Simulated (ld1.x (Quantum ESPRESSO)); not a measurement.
**PBEsol ultrasoft dataset for Zr (Z = 40), scalar-relativistic all-electron reference.**

* Element: zirconium (Zr)
* Generator: ld1.x (Quantum ESPRESSO) 7.5
* Type: ultrasoft
* Functional: PBEsol
* Relativity: scalar-relativistic
* Frozen core: [Ar] 3d10
* Valence charge: 12
* Reference configuration: 4s2 4p6 4d2 5s0 5p0 (charge +2)
* Partial waves: 4s (bound): rcut 1.55, rcutus 2.26 bohr; 5s (bound, empty): rcut 1.55, rcutus 2.26 bohr; 4p (bound): rcut 2.20, rcutus 2.60 bohr; 5p (bound, empty): rcut 2.20, rcutus 2.60 bohr; 4d (bound): rcut 2.05, rcutus 2.55 bohr; 4d channel at 1 Ry: rcut 2.05, rcutus 2.55 bohr
* Local potential: all-electron potential smoothed inside 1.70 bohr (lloc = -1)
* Core correction: a·sin(br)/r model core inside 0.75 bohr
* Augmentation charge: built from norm-conserving waves at rcut, not smoothed further

What the tests gave:

```json
{
  "Configuration tests": "test run stopped at test 6 of 7 (negative norm?)",
  "Lowest eigenvalue of the overlap operator": "-4.12 (d channel); it is negative, so in a basis up to 400 Ry S is not positive definite and the file is unfit for use"
}
```

A Bessel basis up to 400 Ry misses an occupied level by 1.51 Ry, so cutoffs and ghosts were not judged. Its overlap operator is not positive definite in a basis up to 400 Ry (lowest eigenvalue d -4.12), so the file is unfit for use: the generalised eigenproblem breaks down once the basis is large enough, and its test numbers describe a broken file.

Generation and tests took about 2.1 s on one core of a shared server CPU.
